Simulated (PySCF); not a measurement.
C2H5ClMg (SMILES C[CH2][Mg][Cl]), singlet, geometry from GFN2-xTB (such geometries of metal compounds can be far from the true shape), with bond 7-4 at 1.8 times its length. Base run: PySCF with CASSCF(6,5)/6-31G.

Here is a job for PySCF.
```python
from pyscf import gto, scf, mcscf
import numpy

mol = gto.Mole()
mol.atom = '''
    Mg    0.57456555   -0.46003550    0.74993283
    Cl    0.36874664    1.69182185    0.65778126
    C    -0.36405693   -1.78697960   -0.60047181
    C    -1.07924179   -0.92492321   -1.62403351
    H    -1.08062420   -2.42244731   -0.07780723
    H     0.36832106   -2.42775377   -1.09320175
    H     0.19591088    0.20928008   -2.60282613
    H    -1.81566810   -0.27668007   -1.14226048
    H    -1.60489210   -1.54743730   -2.35336664
'''
mol.basis = '6-31g'
mol.verbose = 4
mol.build()

mf = scf.RHF(mol)
mf.kernel()
mc = mcscf.CASSCF(mf, 5, 6)
mc.fix_spin_(ss=0.0)
mc.kernel()
occ = numpy.linalg.eigvalsh(mc.fcisolver.make_rdm1(mc.ci, mc.ncas, mc.nelecas))[::-1]
ss = mc.fcisolver.spin_square(mc.ci, mc.ncas, mc.nelecas)[0]
print('natural occupations', occ.round(4), ' <S^2>', round(ss, 4))
```

Each row names what was changed in the base input (with any setting that the change needs).

```json
[
 {"change": "base", "ΔE vs base (kcal/mol)": "0.000", "natural occupations": "2.00 1.95 1.81 0.19 0.05", "<S^2> of the state": "0.00"},
 {"change": "active space = 2 electrons, 3 orbitals", "ΔE vs base (kcal/mol)": "32.01", "natural occupations": "1.95 0.04 0.00", "<S^2> of the state": "0.00"},
 {"change": "active space = 4 electrons, 5 orbitals", "ΔE vs base (kcal/mol)": "-0.505", "natural occupations": "1.95 1.81 0.19 0.05 0.00", "<S^2> of the state": "0.00"},
 {"change": "active space = 6 electrons, 7 orbitals", "ΔE vs base (kcal/mol)": "___", "natural occupations": "___", "<S^2> of the state": "0.00"},
 {"change": "state_average = 2 states", "ΔE vs base (kcal/mol)": "10.55", "natural occupations": "-", "<S^2> of the state": "-"},
 {"change": "start = MP2 natural orbitals", "ΔE vs base (kcal/mol)": "0.000", "natural occupations": "2.00 1.95 1.81 0.19 0.05", "<S^2> of the state": "0.00"},
 {"change": "active space = 4 electrons, 4 orbitals", "ΔE vs base (kcal/mol)": "0.346", "natural occupations": "1.95 1.81 0.19 0.05", "<S^2> of the state": "0.00"},
 {"change": "active space = 10 electrons, 9 orbitals", "ΔE vs base (kcal/mol)": "___", "natural occupations": "___", "<S^2> of the state": "0.00"},
 {"change": "orbitals = fixed (CASCI)", "ΔE vs base (kcal/mol)": "42.51", "natural occupations": "2.00 2.00 2.00 0.00 0.00", "<S^2> of the state": "0.00"},
 {"change": "solver = newton", "ΔE vs base (kcal/mol)": "0.000", "natural occupations": "2.00 1.95 1.81 0.19 0.05", "<S^2> of the state": "0.00"},
 {"change": "correction = SC-NEVPT2", "ΔE vs base (kcal/mol)": "___", "natural occupations": "2.00 1.95 1.81 0.19 0.05", "<S^2> of the state": "0.00"}
]
```

**Question.** Fill in the missing entries.

**Answer.** 
- active space = 6 electrons, 7 orbitals, ΔE vs base (kcal/mol): -16.49
- active space = 6 electrons, 7 orbitals, natural occupations: 1.98 1.96 1.81 0.19 0.04 0.02 0.00
- active space = 10 electrons, 9 orbitals, ΔE vs base (kcal/mol): -11.31
- active space = 10 electrons, 9 orbitals, natural occupations: 2.00 1.99 1.99 1.95 1.81 0.19 0.05 0.01 0.01
- correction = SC-NEVPT2, ΔE vs base (kcal/mol): -136.5

Active orbitals are taken around the Fermi level unless the row says otherwise; CASSCF can end in different local minima, and two programs can end on different orbitals. Here the (10,9) run lies above the (6,7) run, although its space can contain the smaller one, so it ended in a higher local minimum. The (2,3) run also ended in a higher one: its occupations lack the 1.81/0.19 pair of the stretched C–H bond. State-averaged rows give the lowest state.
